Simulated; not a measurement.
Reaction (ligand exchange at the Si–C bond): `C[SiH2]C=C(F)F` + `[BH2][AlH][OH]` → `[BH2][AlH][O][SiH2]C` + `C=C(F)F`

Gas-phase electronic energies from the program, PBE0-D4/def2-TZVP geometries. CCSD(T)/CBS is the MP2 limit (def2-TZVPP, def2-QZVPP) plus CCSD(T) − MP2 in def2-TZVPP, frozen cores. DFT in def2-TZVPP. B3LYP here is the variant with VWN-RPA as its local correlation; programs differ in this. One conformer a species, not always the lowest.

`C[SiH2]C=C(F)F`:

```xyz
12

C     1.434   -0.343    1.001
Si    0.758    0.460   -0.544
C    -0.954   -0.150   -0.953
C    -1.986   -0.014   -0.145
F    -3.213   -0.424   -0.377
F    -1.947    0.563    1.038
H     2.439    0.028    1.219
H     1.486   -1.427    0.886
H     0.797   -0.120    1.860
H     0.739    1.938   -0.376
H     1.612    0.137   -1.718
H    -1.165   -0.648   -1.892
```

`[BH2][AlH][OH]`:

```xyz
7

B    -0.489   -1.110    0.937
Al   -0.163    0.517   -0.385
O     1.451    0.817   -0.833
H    -0.493   -0.985    2.130
H    -0.705   -2.225    0.551
H    -1.306    1.461   -0.976
H     1.705    1.525   -1.424
```

`[BH2][AlH][O][SiH2]C`:

```xyz
13

B    -0.788    0.280    3.279
Al   -0.426    1.287    1.447
O    -0.314    0.368    0.036
Si   -0.264   -0.720   -1.172
C     1.153   -0.367   -2.327
H    -1.892    0.077    3.701
H     0.095   -0.129    3.982
H    -0.243    2.858    1.290
H    -0.114   -2.092   -0.605
H    -1.551   -0.673   -1.922
H     1.173   -1.098   -3.140
H     2.110   -0.420   -1.802
H     1.059    0.629   -2.767
```

`C=C(F)F`:

```xyz
6

C    -0.159   -0.296   -0.650
C     0.126    0.236    0.518
F     1.323    0.613    0.906
F    -0.742    0.471    1.475
H    -1.176   -0.574   -0.876
H     0.627   -0.450   -1.373
```

CCSD(T)/CBS gives -103.3 kJ/mol.

Problem. Another level gave -103.4 kJ/mol. Which?
A. B3LYP/def2-TZVPP
B. PBE-D4/def2-TZVPP
C. CCSD(T)/def2-TZVPP
D. HF/def2-TZVPP

Solution. C. CCSD(T)/def2-TZVPP -103.4, HF/def2-TZVPP -127.8, PBE-D4 -89.5, B3LYP -108.1 kJ/mol.

Largest T1 diagnostic among the species: 0.012.

In def2-TZVPP, CCSD(T) changes the Hartree–Fock value by +24.4 kJ/mol (the triples alone add +4.0 kJ/mol) and MP2 changes it by +26.0 kJ/mol. From PBE to PBE0 (25 % exact exchange), in def2-TZVPP and without D4, ΔE moves by −6.5 kJ/mol.

CCSD(T)/CBS has its own doubt, a few kJ/mol and more with outer-core shells, so smaller differences from it don't rank the levels.

Wall-clock times of runs on species here (6 to 13 atoms): PBE-D4/def2-TZVPP single point (4 runs), 1.6 to 4.8 s each on 2 to 4 threads; PBE0-D4/def2-TZVPP single point (4 runs), 1.8 to 6 s each on 2 to 4 threads; MP2/def2-QZVPP single point (4 runs), 9 to 48 s each on 2 to 4 threads; PBE0-D4/def2-TZVP relaxation (4 runs), 9 to 81 s each on 2 to 4 threads; PBE0-D4/def2-TZVP vibrational analysis (2 runs), 46 to 80 s each on 2 threads; CCSD(T)/def2-TZVPP single point (4 runs), 18 s to 9.4 min each on 2 to 4 threads. They ran on various Arm Neoverse and Intel Xeon processors (where recorded). Some hosts were shared with other jobs. The program was a development build.
